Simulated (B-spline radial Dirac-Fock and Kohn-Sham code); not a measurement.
## Th⁴⁺: eigenvalues, ΔSCF and the reference

System: Th⁴⁺ in the configuration 1s2 2s2 2p6 3s2 3p6 3d10 4s2 4p6 4d10 4f14 5s2 5p6 5d10 6s2 6p6.

The density-functional columns are spherical, spin-unpolarised Dirac-Kohn-Sham results without Breit or QED terms: −ε is minus the orbital energy of the initial state and ΔSCF the difference of two total energies. The reference in the last column comes from ΔSCF Dirac-Fock with Breit, self-energy and vacuum polarisation, finite nucleus, configuration average. All numbers are from a radial B-spline solver, in eV; a selection of levels is shown. The Kohn-Sham columns are given as differences from the reference. For the 1s level of heavy atoms much of the gap between ΔSCF and the reference is the Breit and QED part, -681.3 eV here; for other levels the error of the functional can be larger.

| level | PBE −ε − DF | PBE ΔSCF − DF | LDA −ε − DF | LDA ΔSCF − DF | Dirac-Fock |
| --- | --- | --- | --- | --- | --- |
| K (1s) | +11.2 | +759.1 | -70.0 | +675.0 | 109686.5 |
| L1 (2s) | -173.2 | -29.1 | -186.3 | -41.8 | 20521.9 |
| L2 (2p1/2) | -110.2 | +78.0 | -116.7 | +71.7 | 19736.9 |
| L3 (2p3/2) | -150.2 | -1.8 | -153.1 | -4.4 | 16344.4 |
| M1 (3s) | -111.5 | -66.1 | -115.0 | -69.4 | 5235.7 |
| M2 (3p1/2) | -89.9 | -40.7 | -91.4 | -42.0 | 4881.9 |
| M3 (3p3/2) | -91.9 | -49.2 | -92.4 | -49.6 | 4097.8 |
| M4 (3d3/2) | -68.2 | -16.8 | -67.9 | -16.5 | 3537.2 |
| M5 (3d5/2) | -70.9 | -21.8 | -70.6 | -21.4 | 3378.6 |
| N1 (4s) | -67.4 | -45.5 | -69.1 | -47.2 | 1380.3 |
| N2 (4p1/2) | -58.0 | -36.1 | -58.8 | -36.9 | 1221.6 |
| N3 (4p3/2) | -56.8 | -36.6 | -57.6 | -37.4 | 1017.8 |
| N4 (4d3/2) | -42.9 | -22.6 | -43.0 | -22.7 | 762.9 |
| N5 (4d5/2) | -42.7 | -22.9 | -42.8 | -23.0 | 725.3 |
| N6 (4f5/2) | -22.2 | -1.9 | -21.8 | -1.4 | 388.8 |
| N7 (4f7/2) | -22.5 | -2.4 | -22.1 | -2.0 | 379.6 |
| O1 (5s) | -27.3 | -15.1 | -27.1 | -14.9 | 342.1 |
| O2 (5p1/2) | -21.6 | -9.8 | -21.2 | -9.4 | 279.4 |
| O3 (5p3/2) | -21.7 | -10.8 | -21.7 | -10.8 | 233.1 |
| O4 (5d3/2) | -10.2 | -0.2 | -10.0 | 0.0 | 137.8 |
| O5 (5d5/2) | -10.2 | -0.4 | -10.0 | -0.2 | 130.9 |
| P1 (6s) | -9.2 | -2.3 | -8.9 | -2.0 | 87.23 |
| P2 (6p1/2) | -5.3 | +1.1 | -5.0 | +1.4 | 66.48 |
| P3 (6p3/2) | -4.9 | +1.0 | -4.7 | +1.2 | 57.66 |

For the outermost level NIST gives 58 ± 1.9 eV (theoretical); the differences from it are PBE −ε -5.23, PBE ΔSCF +0.61, LDA −ε -5.02, LDA ΔSCF +0.84, Dirac-Fock -0.34 eV.

Values without a named source are computed, but for edge energies of neutral atoms, which are taken from tables.
